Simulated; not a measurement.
Valence configurations of the protactinium ion Pa+ (all share [Rn]). Method: scalar-relativistic Kohn-Sham, LDA (Slater exchange, Perdew-Wang correlation), spin-polarised, spherical densities, finite nucleus; open shells are filled with parallel spins first (spin-orbit coupling, left out, can overturn this in heavy ions); Fermi nuclear charge, rms radius 5.6995 fm; computed with a radial shooting solver on a logarithmic mesh with Libxc functionals. Energies are relative to 5f2 7s2; eigenvalues in eV for spin up.

valence          E (eV)  moment (Bohr magnetons)    e(5f)    e(6d)   e(7p)    e(7s)
5f2 7s2           0.000                        2  -10.130        -       -  -10.047
5f2 7s1 7p1       3.553                        4  -11.391        -  -6.811  -11.138
5f2 7p2           7.920                        4  -12.575        -  -7.365        -
5f1 6d1 7p2      10.423                        4  -15.591  -12.187  -7.666        -
5f3 7s1           0.776                        4   -6.477        -       -   -9.192
5f1 6d1 7s2       2.089                        2  -13.162  -10.160       -  -10.705
5f2 6d2           1.884                        4   -7.804   -7.726       -        -
5f1 7s2 7p1       6.392                        2  -15.833        -  -7.287  -12.056
5f1 7s1 7p2      10.319                        4  -16.992        -  -8.044  -13.013
5f2 6d0.5 7s1.5   0.335                        3   -9.542   -8.767       -   -9.946

NIST lists [Rn] 5f2 7s2 as the ground configuration; this level of theory agrees among the configurations tried. The energies are those of spherical high-spin densities, not of single terms.

Time and hardware: 10 timed runs behind this needed 0.34 to 0.38 s of wall time each (median 0.35 s), on one thread (processor not recorded).
